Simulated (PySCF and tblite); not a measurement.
C₆H₈FNS, numbered as in [CH3:1][CH:2]([CH3:3])[c:4]1[cH:5][c:6]([F:7])[n:8][s:9]1.

Geometries GFN2-xTB; weights from PBE0-D3(BJ)/pcSseg-1 energies and GFN2-xTB thermal corrections, with symmetry numbers and mirror pairs. Conformers within 2.5 kcal/mol (GFN2-xTB free energy) were kept, 2 at most. GIAO shieldings: PBE0/pcSseg-1. Shifts are against TMS (¹H), TMS (¹³C), CFCl3 (¹⁹F), NH3 (¹⁵N) at the same level. (PySCF 2.14, tblite 0.8.)

**Question.** List the conformer-averaged shifts at 298.15 K.

**Answer.** ¹H: 6.60 (H5, 1H), 2.87 (H2, 1H), 1.38 (H1/H3, 6H) ppm. ¹³C: 193.1 (C4), 174.7 (C6), 109.3 (C5), 34.3 (C2), 28.5 (C1/C3) ppm. ¹⁹F: -89.3 (F7) ppm. ¹⁵N: 277.1 (N8) ppm.

**Question.** How do the conformers differ?

**Answer.** Torsions listed: C1–C2–C4–S9.
```json
{"conformer": "1", "shape": "-119°", "weight %": "67.2"}
{"conformer": "2", "shape": "61°", "weight %": "32.8"}
```

```csv
signal,1,2,average
H1/H3,1.38,1.38,1.38
H2,2.74,3.13,2.87
H5,6.62,6.55,6.60
C1/C3,27.7,30.1,28.5
C2,33.9,35.1,34.3
C4,192.3,194.7,193.1
C5,109.0,109.7,109.3
C6,175.1,174.0,174.7
F7,-88.6,-90.9,-89.3
N8,276.7,278.1,277.1
```

Unscaled ¹⁹F and ¹⁵N shifts at such levels can be off by tens of ppm; differences between conformers or isomers are more reliable. Shifts are unscaled: against experiment ¹³C can be off by 15 ppm or more and ¹H by 0.8 ppm.


¹⁵N shifts are against a computed isolated NH3 molecule, about 20 ppm from the liquid.

Conformer gaps in pcSseg-1 on xTB geometries can be 2 kcal/mol off for S=O, P=O and other polar bonds.

Time and hardware: the run behind this (17 atoms in its input) took 71 s on one thread of Arm Neoverse V1. The host was shared with other jobs, which can slow a run.
